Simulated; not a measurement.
Reactions of CH4Cl2OSi, SMILES `O[SiH](Cl)CCl`.

Program: an electronic-structure code. Geometries: PBE0-D4/def2-TZVP. ΔE: electronic, gas phase. CCSD(T)/CBS adds triple-zeta CCSD(T) − MP2 to the extrapolated MP2 energy (def2 sets, frozen cores). This one scheme is used for every species. DFT in def2-TZVPP. B3LYP here is the variant with VWN-RPA as its local correlation; programs differ in this. def2 core potentials past Kr. For Ge, W outer-core shells are correlated without core-valence functions, which leaves a few kJ/mol of doubt a bond. Scalar relativity is left out up to krypton. One conformer a species, not always the lowest.

```
                                                                                reaction  CCSD(T)/CBS(def2) (eV)
               `O[SiH](Cl)CCl` + `C#C[SiH](Cl)OC` → `CO[Si@H](Cl)[Si@H](O)Cl` + `C#CCCl`                    0.91
                         `O[SiH](Cl)CCl` + `O[SiH](O)S` → `O[SiH](O)S[SiH](O)Cl` + `CCl`                   -0.79
`O[SiH](Cl)CCl` + `[O]=[W]([OH])([OH])=[S]` → `O[SiH](O)CCl` + `[O]=[W]([OH])(=[S])[Cl]`                   -0.32
                         `O[SiH](Cl)CCl` + `NC1=C(O)C1` → `N[SiH](O)Cl` + `OC1=C(CCl)C1`                       ?
                                           `O[SiH](Cl)CCl` + NH₃ → `N[SiH](O)Cl` + `CCl`                   -0.72
                         `O[SiH](Cl)CCl` + `OBN[SiH2]O` → `O[SiH2]N[SiH](O)Cl` + `OBCCl`                    0.12
               `O[SiH](Cl)CCl` + `O[Si](Cl)(Cl)Cl` → `O[SiH](Cl)[Si](O)(Cl)Cl` + `ClCCl`                    1.84
                          `O[SiH](Cl)CCl` + `[OH][GeH3]` → `O[SiH](Cl)[O][GeH3]` + `CCl`                   -1.42
                                          `O[SiH](Cl)CCl` + HCl → `O[SiH](Cl)Cl` + `CCl`                       ?
                         `O[SiH](Cl)CCl` + `[OH][GeH3]` → `[OH][GeH2][SiH](O)Cl` + `CCl`                       ?
```

Question: Fill in the missing values. (An estimate is asked.)

Answer: The calculation gave: `O[SiH](Cl)CCl` + `NC1=C(O)C1` → `N[SiH](O)Cl` + `OC1=C(CCl)C1`: -1.10 eV; `O[SiH](Cl)CCl` + HCl → `O[SiH](Cl)Cl` + `CCl`: -1.07 eV; `O[SiH](Cl)CCl` + `[OH][GeH3]` → `[OH][GeH2][SiH](O)Cl` + `CCl`: -0.11 eV.

Largest T1 diagnostic: 0.023, for `[O]=[W]([OH])([OH])=[S]`.

Wall times of runs on species here (2 to 13 atoms): PBE0-D4/def2-TZVPP single point (25 runs), 0.2 to 14 s each on 2 to 4 threads, plus one NVIDIA H100 GPU for 5 of the runs; PBE0-D4/def2-TZVP relaxation (25 runs), 0.65 s to 3 min each on 2 to 4 threads, plus one NVIDIA H100 GPU for 5 of the runs; CCSD(T)/def2-TZVPP single point (25 runs), 0.25 s to 4.3 min each on 2 to 4 threads, plus one NVIDIA H100 GPU for 6 of the runs; PBE0-D4/def2-TZVP vibrational analysis (16 runs), 1.5 s to 3.5 min each on 2 to 4 threads. They ran on various AMD EPYC, Arm Neoverse and Intel Xeon processors (where recorded). Some hosts and some GPUs were shared, and the program was a development build.
